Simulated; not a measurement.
Consider the formal exchange of groups at a B–N bond: `CC1OB1N` + CH₄ → `CB1OC1C` + NH₃.

Calculated with an electronic-structure code (gas phase, PBE0-D4/def2-TZVP geometries, no zero-point term in ΔE). CBS: MP2 limit from def2 TZ/QZ plus the TZ coupled-cluster correction, frozen cores. This one scheme is used for every species. Functionals use def2-TZVPP. B3LYP here is the variant with VWN-RPA as its local correlation; programs differ in this. Each species was taken in one conformer, which may not be the lowest.

`CC1OB1N`:

Z-matrix (Å, degrees):
```
C
C 1 1.498
H 1 1.094 2 111.4
H 1 1.094 2 109.6 3 119.2
H 1 1.092 2 111.6 3 -121.2
O 2 1.504 1 114.6 3 70.7
B 2 1.509 1 125.2 3 131.8
H 2 1.090 1 114.3 3 -58.2
N 7 1.385 2 158.2 1 81.3
H 9 1.003 7 122.8 2 3.2
H 9 1.005 7 122.5 2 -177.3
```

CH₄:

Z-matrix (Å, degrees):
```
C
H 1 1.090
H 1 1.090 2 109.5
H 1 1.090 2 109.5 3 -120.0
H 1 1.090 2 109.5 3 120.0
```

`CB1OC1C`:

Z-matrix (Å, degrees):
```
C
B 1 1.544
H 1 1.094 2 110.3
H 1 1.092 2 112.7 3 -121.8
H 1 1.094 2 110.1 3 116.7
O 2 1.335 1 138.6 3 123.2
C 2 1.517 1 157.9 3 -60.3
C 7 1.497 2 125.1 1 -81.6
H 7 1.089 2 119.9 1 89.1
H 8 1.094 7 111.6 2 -130.2
H 8 1.094 7 109.4 2 110.6
H 8 1.092 7 111.8 2 -8.8
```

NH₃:

Cartesian coordinates in Å:
```
N 0.214 0.144 -0.114
H 0.275 0.114 0.897
H -0.682 0.555 -0.345
H 0.194 -0.814 -0.438
```

```csv
level,ΔE (kJ/mol)
r2SCAN-D4,95.4
ωB97X-V,93.1
B2PLYP,96.3
PBE0,94.0
B3LYP,98.2
HF/def2-TZVPP,101.1
CCSD(T)/def2-TZVPP,91.2
MP2/def2-QZVPP,91.7
```

(1) What does CCSD(T)/CBS give? (An estimate is asked.)

Largest T1 diagnostic among the species: 0.013.

Answers

(1) The program gave: +89.9 kJ/mol. The listed levels differ from it by 5.5, 3.2, 6.4, 4.1, 8.3, 11.2, 1.3, 1.8 kJ/mol.

In def2-TZVPP, CCSD(T) changes the Hartree–Fock value by −9.9 kJ/mol (the triples alone add −1.1 kJ/mol) and MP2 changes it by −8.4 kJ/mol.

CCSD(T)/CBS has its own doubt, a few kJ/mol and more with outer-core shells, so smaller differences from it don't rank the levels.

Wall-clock times of runs on species here (4 to 12 atoms): PBE0-D4/def2-TZVPP single point (4 runs), 0.25 to 2.7 s each on 2 to 4 threads; wB97X-V/def2-TZVPP single point (4 runs), 0.75 to 7.5 s each on 2 to 4 threads; PBE0-D4/def2-TZVP vibrational analysis (3 runs), 1.7 s to 2.6 min each on 2 to 4 threads; MP2/def2-QZVPP single point (2 runs), 9.5 to 34 s each on 4 threads. They ran on AMD EPYC 7R13 or Intel Xeon 6975P-C (where recorded). Some hosts were shared, so the times are rough. The program was a development build.
